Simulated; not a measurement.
Values are calculated unless marked as measured or tabulated.
Bk, 97 electrons, occupied as [Rn] 5f(5/2: 6, 7/2: 3) 7s1 7p(1/2: 1, 3/2: 0) (not the ground configuration). Code: a radial shooting solver on a logarithmic mesh with Libxc functionals. Model: Dirac Kohn-Sham, relativistic LDA (MacDonald-Vosko exchange, VWN5 correlation), spin-unpolarised, spherical densities, finite nucleus; Fermi nuclear charge, rms radius 5.82 fm (estimated from 0.836 A^(1/3) + 0.57 fm).

Spin-orbit splittings of the eigenvalues, e(l+1/2) - e(l-1/2), with zeta = 2 splitting/(2l+1) and mean radii in bohr:

| shell | occ. | splitting (eV) | zeta (eV) | <r> j=l-1/2 | <r> j=l+1/2 |
|---|---|---|---|---|---|
| 2p | 6 | 4913 | 3275 | 0.04200 | 0.05287 |
| 3p | 6 | 1149 | 766.2 | 0.1276 | 0.1471 |
| 3d | 10 | 227.5 | 91.00 | 0.1263 | 0.1320 |
| 4p | 6 | 308.1 | 205.4 | 0.2919 | 0.3297 |
| 4d | 10 | 55.94 | 22.38 | 0.3239 | 0.3350 |
| 4f | 14 | 15.29 | 4.369 | 0.3191 | 0.3244 |
| 5p | 6 | 78.04 | 52.02 | 0.6231 | 0.7035 |
| 5d | 10 | 11.68 | 4.670 | 0.7750 | 0.8031 |
| 5f | 9 | 1.452 | 0.4150 | 1.225 | 1.281 |
| 6p | 6 | 11.98 | 7.986 | 1.496 | 1.772 |
| 7p | 1 | 0.6549 | 0.4366 | 5.207 | 6.226 |

The calculation behind this took 0.25 s of wall time on one thread (processor not recorded).
